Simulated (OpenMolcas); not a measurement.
Pa4+ among 6 point charges of -1.5 e arranged as a trigonal antiprism (D3d), with a polar angle of 51.5° against the regular 54.74°.

- Program: OpenMolcas 26.06
- Method: CASSCF
- Basis: ANO-RCC-VDZP [8s7p5d3f1g]
- Scalar Hamiltonian: DKH2, point nucleus
- Active space: 1 electron in 7 orbitals (5f)
- State averaging: 2S+1 = 2 odd, 7 roots
- Spin-orbit coupling: RASSI with atomic mean-field integrals over the reference wave functions

All point charges move together. At R = 2.47 Å the width of the lowest J multiplet is 1734 cm-1, and at R = 2.84 Å it is 964 cm-1.

A third run gives 1102 cm-1. What distance was it run at?

With a power law R^-n the two known points give n = -ln(964 / 1734) / ln(2.84 / 2.47) = 4.21. Then R = 2.47 × (1734 / 1102)^(1/4.21) = 2.751 Å. The run was at 2.75 Å, so the estimate is off by +0.001 Å.

Point charges carry no covalency, so the field is a model and not that of real ligands. No measured value stands beside these numbers.

Timing: 3 timed runs behind this needed 2.3 to 3.1 s of wall time each, on one thread of Arm Neoverse V1 (where recorded). Some hosts were shared with other jobs, which can slow a run.
